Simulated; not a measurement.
Reactions of `[F][Al]1[NH][SiH2]1`.

Gas-phase electronic energies from the program, PBE0-D4/def2-TZVP geometries. CCSD(T)/CBS adds triple-zeta CCSD(T) − MP2 to the extrapolated MP2 energy (def2 sets, frozen cores). This one scheme is used for every species, atoms too. DFT in def2-TZVPP. No spin–orbit coupling; open shells (•) take unrestricted orbitals. Spin–orbit coupling would lower the free atoms: a little for Al, F, Si. For Br outer-core shells are correlated without core-valence functions, so the limit isn't a true one: a few kJ/mol of doubt a bond, and 10 to 20 or more in all where bonds break to atoms. Scalar relativity is left out up to krypton. Each species was taken in one conformer, which may not be the lowest.

```
                                                                         reaction  CCSD(T)/CBS(def2) (kcal/mol)
        `[F][Al]1[NH][SiH2]1` + `CS[SiH2]S` → `[NH]1[AlH][SiH2]1` + `CS[SiH](F)S`                             ?
                      `[F][Al]1[NH][SiH2]1` + NH₃ → `[NH2][Al]1[NH][SiH2]1` + H–F                          22.3
                           `[F][Al]1[NH][SiH2]1` + H₂ → `[NH]1[AlH][SiH2]1` + H–F                          37.2
`[F][Al]1[NH][SiH2]1` + `[SiH3]C(Br)Br` → `[Br][Al]1[NH][SiH2]1` + `FC([SiH3])Br`                             ?
                               `[F][Al]1[NH][SiH2]1` → Al• + F• + 3 H• + N• + Si•                         558.7
                       `[F][Al]1[NH][SiH2]1` + HBr → `[Br][Al]1[NH][SiH2]1` + H–F                           2.8
```

**Question.** Fill in the missing values. (Best estimate.)

**Answer.** The program gave: `[F][Al]1[NH][SiH2]1` + `CS[SiH2]S` → `[NH]1[AlH][SiH2]1` + `CS[SiH](F)S`: +9.2 kcal/mol; `[F][Al]1[NH][SiH2]1` + `[SiH3]C(Br)Br` → `[Br][Al]1[NH][SiH2]1` + `FC([SiH3])Br`: +13.0 kcal/mol.

Largest T1 diagnostic: 0.018, for Al•.

Wall times of runs on species here (2 to 10 atoms): PBE0-D4/def2-TZVPP single point (12 runs), 0.05 to 5 s each; PBE0-D4/def2-TZVP relaxation (12 runs), 0.15 to 59 s each; CCSD(T)/def2-TZVPP single point (12 runs), 0.1 s to 4.8 min each; PBE0-D4/def2-TZVP vibrational analysis (10 runs), 0.15 s to 2.8 min each. They ran on 2 to 4 threads of various AMD EPYC and Arm Neoverse processors (where recorded). Some hosts were shared, and the program was a development build.
